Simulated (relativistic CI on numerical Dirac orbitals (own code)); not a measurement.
## Bh3+: sensitivity of the levels to the model

Base calculation: Dirac-Coulomb-Breit CI, KLI orbitals optimised for each configuration, model QED, valence Slater integrals scaled by 0.85, P86 correlation energy added to each configuration.

Configurations in the expansion (outside the closed core [Xe] 4f14 5d10 5f14 6s2): 6p6 6d4, 6p6 6d2 7s2, 6p6 6d3 7p, 6p6 6d2 7s 7p, 6p6 6d3 6f, 6p6 6d3 8s, 6p6 6d3 7d, 6p6 6d2 6f2, 6p6 6d2 7s 8s, 6p6 6d3 8p, 6p6 6d2 7p2, 6p6 6d2 6f 7s, 6p6 6d3 8d, 6p6 6d3 7f, 6p6 6d3 5g, 6p5 6d5. Levels of other configurations are missing.

The lowest level and the first level of each name with at least 55 % of one term (blank where a level has no safe partner in the second run):

```
              Level  Base (cm⁻¹)  Shift (cm⁻¹)
       6p6 6d4 3P_0          0.0           0.0
       6p6 6d4 5D_1       7428.4          -3.1
       6p6 6d4 5D_2      12477.6          -3.3
       6p6 6d4 5D_3      15486.4          -2.2
       6p6 6d4 3P_1      28713.8          +2.7
       6p6 6d4 3H_5      28808.4          -5.6
       6p6 6d4 3H_6      31046.3          -6.5
       6p6 6d4 3G_4      33281.0          -3.7
       6p6 6d4 3D_1      42779.1         +11.8
       6p6 6d4 3G_5      43109.0          -4.1
       6p6 6d4 1I_6      44487.8          -6.3
       6p6 6d4 1S_0      49108.3         +58.9
       6p6 6d4 1F_3      51606.5         +20.0
6p6 6d2 7s 7p 5D°_0      89993.1        +422.6
```

For a near-neutral ion this model can misplace configurations by up to about 10,000 cm⁻¹ (more where the count of f electrons changes) and terms by 10 to 25 % of their spread. Rates follow the energies as ν³ (E1, M1) or ν⁵ (E2), so they and the lifetimes can be off by large factors. The fine structure of a lone outer electron comes out too small, for d and f at times inverted, and misplaced configurations move strength between like terms.

Question: One thing was changed in a second run, which moved the levels as shown. Which?
A. QED terms removed
B. Breit term removed
C. configuration mixing switched off
D. valence Slater integrals scaled by 0.75
E. self-excluded LDA correlation estimate

Answer: E. Self-excluded LDA correlation estimate. A correlation estimate moves all levels of a configuration together before mixing; mixed levels move by a weighted share.

LS names give the leading component of a level, which can be under half, so a name can repeat, a term be missing and a line seem to break the LS rules.

Two timed runs behind this took 3.3 s of wall time each, on one thread (processor not recorded).
